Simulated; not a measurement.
`[F][Zn][O][SiH3]` + `COC(C)C` → `C[O][Zn][O][SiH3]` + `CC(C)F`  (formal exchange of groups at a Zn–F bond)

Computed with an electronic-structure code on PBE0-D4/def2-TZVP structures; ΔE is electronic, products minus reactants. CCSD(T)/CBS is the MP2 limit (def2-TZVPP, def2-QZVPP) plus CCSD(T) − MP2 in def2-TZVPP, frozen cores. Functionals use def2-TZVPP. B3LYP here is the variant with VWN-RPA as its local correlation; programs differ in this. HSE06 is defined as in plane-wave codes. Scalar relativity is left out up to krypton. One conformer a species, not always the lowest.

Task: Is it downhill or uphill in electronic energy at CCSD(T)/CBS, and by how much? (Estimate.)

Result: the program gave: Uphill: ΔE = +0.46 eV.

Task: What do these levels give: revPBE-D4, BLYP-D4, r2SCANh-D4, B3LYP, HSE06, CCSD(T)/def2-SVP? (An estimate is asked.)

Result: Computed: revPBE-D4 0.41, BLYP-D4 0.36, r2SCANh-D4 0.38, B3LYP 0.32, HSE06 0.37, CCSD(T)/def2-SVP 0.44 eV.

Largest T1 diagnostic among the species: 0.017.

From PBE to PBE0 (25 % exact exchange), in def2-TZVPP and without D4, ΔE moves by +0.03 eV. In def2-TZVPP, CCSD(T) changes the Hartree–Fock value by +0.04 eV (the triples alone add +0.00 eV) and MP2 by +0.07 eV. The D4 term adds +0.05 eV with B3LYP and +0.03 eV with PBE0; it sums over pairs of atoms, weighted by their polarisabilities, and B3LYP, whose exchange is more repulsive, gets the larger term.

Wall times of runs on species here (7 to 15 atoms): revPBE-D4/def2-TZVPP single point (4 runs), 1.9 to 2.8 s each on 2 to 4 threads, plus one NVIDIA H100 GPU for one of the runs; CCSD(T)/def2-TZVPP single point (2 runs), 69 s to 14 min each on 2 to 4 threads. They ran on AMD EPYC 7R13 or Arm Neoverse V2 (where recorded). Some hosts and some GPUs were shared with other jobs. The program was a development build.
